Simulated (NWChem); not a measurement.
Molecule: BH2SClF2; SMILES of its parts FB(F)Cl.S

```xyz
7

B      0.5438     0.6696    -0.0026
F      1.2272     0.5398    -1.1185
F      1.1491     0.4473     1.1473
Cl    -1.0286     1.4522    -0.0187
S     -0.4045    -2.0238    -0.0892
H      0.7545    -2.5713     0.3350
H     -0.9033    -1.9671     1.1637
```
Atoms are numbered in this order, from 1.

All runs: NWChem. Pople sets run with spherical d functions. The geometry was optimised at PBE0/def2-SVP.

Q: Taking PBE/6-311++G** as the yardstick, which of these has the fewest basis functions while keeping “highest occupied level (eV)” within 0.05 eV of it: PBE/6-31+G*; PBE/STO-3G; PBE/6-311G**; PBE/3-21G; PBE/6-31G*?

A: PBE/3-21G (a larger set in the list lies outside the tolerance).
| level | basis functions | highest occupied level (eV) |
|---|---|---|
| PBE/STO-3G | 35 | -3.32 |
| PBE/3-21G | 57 | -6.93 |
| PBE/6-31G* | 82 | -6.72 |
| PBE/6-31+G* | 102 | -6.92 |
| PBE/6-311G** | 118 | -6.92 |
| PBE/6-311++G** | 140 | -6.94 |

The yardstick is one finite set, not the basis-set limit.
